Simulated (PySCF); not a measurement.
Isomers of C3H14OSi3, mass 150.035 u with the commonest isotopes. Computed with PySCF 2.14.0, PBE0-D3(BJ)/def2-SVP geometry optimisation, gas phase. One conformer each, none proved a minimum here; rigid rotors.

Question: Order these by out-of-plane moment Σ m c² = (Ia + Ib − Ic)/2, smallest first.
A. `[CH3:1][CH2:2][CH2:3][SiH2:4][SiH2:5][O:6][SiH3:7]` with C1–C2–C3–Si4 179°, C2–C3–Si4–Si5 59°, C3–Si4–Si5–O6 176°, Si4–Si5–O6–Si7 47°
B. `[CH3:1][CH2:2][C@H:3]([SiH3:4])[SiH2:5][O:6][SiH3:7]` with C1–C2–C3–Si4 65°, C2–C3–Si5–O6 -167°, C3–Si5–O6–Si7 35°
C. `[CH3:1][CH2:2][CH2:3][SiH2:4][O:5][SiH2:6][SiH3:7]` with C1–C2–C3–Si4 62°, C2–C3–Si4–O5 168°, C3–Si4–O5–Si6 0°, Si4–O5–Si6–Si7 -51°
D. `[CH3:1][CH2:2][O:3][C:4]([SiH3:5])([SiH3:6])[SiH3:7]` with C1–C2–O3–C4 -179°
E. `[CH3:1][CH:2]([CH3:3])[SiH2:4][SiH2:5][O:6][SiH3:7]` with C1–C2–Si4–Si5 56°, C2–Si4–Si5–O6 173°, Si4–Si5–O6–Si7 -178°
F. `[CH3:1][CH2:2][Si@@H:3]([CH3:4])[O:5][SiH2:6][SiH3:7]` with C1–C2–Si3–C4 62°, C2–Si3–O5–Si6 -108°, Si3–O5–Si6–Si7 -166°

Answer: E (20.44 u·Å²), C (31.76 u·Å²), F (39.04 u·Å²), B (39.99 u·Å²), A (40.70 u·Å²), D (164.96 u·Å²).

Question: Order these by rotational constant A, largest first.
A. `[CH3:1][CH2:2][O:3][C:4]([SiH3:5])([SiH3:6])[SiH3:7]` with C1–C2–O3–C4 -179°
B. `[CH3:1][CH:2]([CH3:3])[SiH2:4][SiH2:5][O:6][SiH3:7]` with C1–C2–Si4–Si5 56°, C2–Si4–Si5–O6 173°, Si4–Si5–O6–Si7 -178°
C. `[CH3:1][CH2:2][CH2:3][SiH2:4][SiH2:5][O:6][SiH3:7]` with C1–C2–C3–Si4 179°, C2–C3–Si4–Si5 59°, C3–Si4–Si5–O6 176°, Si4–Si5–O6–Si7 47°
D. `[CH3:1][CH2:2][Si@@H:3]([CH3:4])[O:5][SiH2:6][SiH3:7]` with C1–C2–Si3–C4 62°, C2–Si3–O5–Si6 -108°, Si3–O5–Si6–Si7 -166°
E. `[CH3:1][CH2:2][C@H:3]([SiH3:4])[SiH2:5][O:6][SiH3:7]` with C1–C2–C3–Si4 65°, C2–C3–Si5–O6 -167°, C3–Si5–O6–Si7 35°

Answer: B (4583 MHz), C (3694 MHz), D (3069 MHz), E (2370 MHz), A (1501 MHz).

Question: Order these by radius of gyration √(Σ m r²/M), largest first.
A. `[CH3:1][CH2:2][Si@@H:3]([CH3:4])[O:5][SiH2:6][SiH3:7]` with C1–C2–Si3–C4 62°, C2–Si3–O5–Si6 -108°, Si3–O5–Si6–Si7 -166°
B. `[CH3:1][CH2:2][CH2:3][SiH2:4][O:5][SiH2:6][SiH3:7]` with C1–C2–C3–Si4 62°, C2–C3–Si4–O5 168°, C3–Si4–O5–Si6 0°, Si4–O5–Si6–Si7 -51°
C. `[CH3:1][CH:2]([CH3:3])[SiH2:4][SiH2:5][O:6][SiH3:7]` with C1–C2–Si4–Si5 56°, C2–Si4–Si5–O6 173°, Si4–Si5–O6–Si7 -178°
D. `[CH3:1][CH2:2][O:3][C:4]([SiH3:5])([SiH3:6])[SiH3:7]` with C1–C2–O3–C4 -179°
E. `[CH3:1][CH2:2][C@H:3]([SiH3:4])[SiH2:5][O:6][SiH3:7]` with C1–C2–C3–Si4 65°, C2–C3–Si5–O6 -167°, C3–Si5–O6–Si7 35°

Answer: C (2.778 Å), A (2.637 Å), B (2.575 Å), E (2.392 Å), D (2.153 Å).

```json
{"SMILES": "CC[Si@@H](C)O[SiH2][SiH3]", "point group": "C1", "Ia (u·Å²)": "164.68", "Ib (u·Å²)": "917.32", "Ic (u·Å²)": "1003.94", "κ": "-0.96", "μa (D)": "1.11", "μb (D)": "0.49", "μc (D)": "0.63"}
{"SMILES": "CC(C)[SiH2][SiH2]O[SiH3]", "point group": "C1", "Ia (u·Å²)": "110.27", "Ib (u·Å²)": "1067.68", "Ic (u·Å²)": "1137.08", "κ": "-0.99", "μa (D)": "0.90", "μb (D)": "0.56", "μc (D)": "0.31"}
{"SMILES": "CC[C@H]([SiH3])[SiH2]O[SiH3]", "point group": "C1", "Ia (u·Å²)": "213.20", "Ib (u·Å²)": "685.25", "Ic (u·Å²)": "818.47", "κ": "-0.86", "μa (D)": "0.71", "μb (D)": "0.25", "μc (D)": "0.85"}
{"SMILES": "CCC[SiH2]O[SiH2][SiH3]", "point group": "C1", "Ia (u·Å²)": "211.19", "Ib (u·Å²)": "815.32", "Ic (u·Å²)": "962.99", "κ": "-0.90", "μa (D)": "0.68", "μb (D)": "0.86", "μc (D)": "0.50"}
{"SMILES": "CCC[SiH2][SiH2]O[SiH3]", "point group": "C1", "Ia (u·Å²)": "136.82", "Ib (u·Å²)": "1049.42", "Ic (u·Å²)": "1104.85", "κ": "-0.99", "μa (D)": "1.28", "μb (D)": "0.21", "μc (D)": "0.28"}
{"SMILES": "CCOC([SiH3])([SiH3])[SiH3]", "point group": "near Cs", "Ia (u·Å²)": "336.78", "Ib (u·Å²)": "523.56", "Ic (u·Å²)": "530.41", "κ": "-0.95", "μa (D)": "0.91", "μb (D)": "0.02", "μc (D)": "0.71"}
```

Run times: 6 timed runs behind this (PBE0-D3(BJ)/def2-SVP geometry optimisation; inputs of 21 atoms) took 86 s to 13 min of wall time each (median 5.1 min), on one thread of various Arm Neoverse and Intel Xeon processors. The hosts were shared with other jobs.
